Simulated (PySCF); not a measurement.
An excited-state table with gaps

Species: Cu(acnac)(PH3), C5H11CuNOP (singlet state).
Z-matrix (Å and degrees, PBE0-D3(BJ)/def2-SVP geometry), rows numbered from 1:
```
Cu
O   1  1.9787
C   2  1.2640  1  121.87
C   3  1.5100  2  115.22  1  -179.97
C   3  1.4068  2  126.49  1     0.07
C   5  1.4132  3  126.93  2    -0.21
C   6  1.5097  5  117.29  3  -179.49
N   6  1.3175  5  124.79  3     0.31
H   4  1.0977  3  113.37  2   179.61
H   4  1.1013  3  109.02  2   -58.50
H   4  1.1012  3  109.05  2    57.57
H   5  1.0902  3  116.67  2   180.00
H   7  1.0972  6  112.41  5    -2.05
H   7  1.1019  6  110.18  5  -123.05
H   7  1.1020  6  110.08  5   118.76
H   8  1.0165  1  125.65  2   179.63
P   1  2.1572  2  121.71  3  -179.89
H  17  1.4229  1  119.97  2  -120.75
H  17  1.4229  1  120.02  2   120.96
H  17  1.4247  1  122.61  2     0.07
```

Computed with TDDFT CAM-B3LYP/def2-SVPD, vertical, gas phase, core orbitals frozen in the response in PySCF.

Orbital energies (eV): HOMO-3 -8.72, HOMO-2 -8.34, HOMO-1 -7.23, HOMO -6.82, LUMO 0.62, LUMO+1 0.68, LUMO+2 0.87.

Lowest singlets, with some entries withheld (?).

```csv
state,E (eV),f,"main configurations (H = HOMO, L = LUMO)"
S1,4.26,0.0001,H-1→L (91%)
S2,?,?,?
S3,4.56,0.222,H→L (84%)
S4,5.10,0.016,"H→L+2 (39%), H-1→L+1 (38%)"
S5,5.16,0.038,"H-1→L+1 (49%), H→L+2 (25%), H-1→L+3 (11%)"
S6,5.17,0.0024,"H→L+1 (68%), H→L+4 (16%)"
S7,5.27,0.0092,"H-2→L+2 (46%), H-2→L (40%)"
S8,5.49,0.199,"H-1→L+3 (54%), H→L+2 (19%)"
S9,5.56,0.0010,"H→L+3 (76%), H→L+4 (10%)"
S10,5.63,0.025,"H-3→L+2 (40%), H-3→L (28%), H-2→L+3 (10%)"
S11,5.73,0.030,"H-4→L (42%), H-4→L+2 (40%)"
S12,?,?,?
S13,5.80,0.091,"H-2→L+3 (52%), H-2→L+1 (15%), H-3→L+2 (9%)"
S14,5.85,0.0084,"H→L+4 (60%), H→L+1 (18%), H→L+3 (10%)"
S15,5.95,0.0001,"H-4→L+2 (39%), H-4→L (38%), H-6→L (9%)"
```

Q: Supply the missing values.

A: 
- S2: E = 4.50 eV; f = 0.0023; H-1→L+2 (88%)
- S12: E = 5.79 eV; f = 0.0010; H-2→L (49%), H-2→L+2 (42%)

Q: Where do the lowest triplets lie (Tamm–Dancoff)?

A: T1 3.11 eV, H→L (74%), H→L+2 (23%); T2 4.04 eV, H-1→L (84%); T3 4.39 eV, H-1→L+2 (82%); T4 4.62 eV, H-1→L+3 (62%), H-1→L+1 (12%). E(S1) − E(T1) = +1.15 eV.

Q: How far apart are S3 and S10, in eV and cm⁻¹?

A: 5.627 − 4.562 = 1.065 eV, or about 8580 cm⁻¹.

Q: What is the mean static polarisability from the same response equations?

A: 127.3 au (18.87 Å³), with principal values 85.2, 140.3 and 156.5 au.

Timing: the TDDFT CAM-B3LYP/def2-SVPD run behind this (20 atoms in its input) took 67 s (wall time) on 2 threads of AMD EPYC 9R45, with a peak memory of 2 GiB. The host was shared with other jobs.
